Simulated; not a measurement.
Q: The mean radii <r> (bohr) of the occupied orbitals of an atom or ion are listed with their occupations. All-electron calculation, scalar-relativistic Kohn-Sham, PBE, spin-unpolarised, spherical densities, point nucleus. Program: a radial shooting solver on a logarithmic mesh with Libxc functionals.

| orbital | occ. | <r> |
|---|---|---|
| 1s | 2 | 0.01503 |
| 2s | 2 | 0.06320 |
| 2p | 6 | 0.05798 |
| 3s | 2 | 0.1628 |
| 3p | 6 | 0.1655 |
| 3d | 10 | 0.1501 |
| 4s | 2 | 0.3490 |
| 4p | 6 | 0.3700 |
| 4d | 10 | 0.3793 |
| 4f | 10 | 0.3674 |

Name the element and its charge.

A: Z = 86, radon, charge +30: Rn30+ in [Kr] 4d10 4f10. The 1s radius gives Z: for a bare nucleus <r> = (2 gamma + 1)/(2Z) with gamma = sqrt(1 - (Z/c)^2), 0.01487 bohr for Z = 86, and screening makes it slightly larger (0.01503 here). The occupations add up to 56, and the charge is Z minus that.

The calculation behind this took 0.17 s on one thread (processor not recorded).
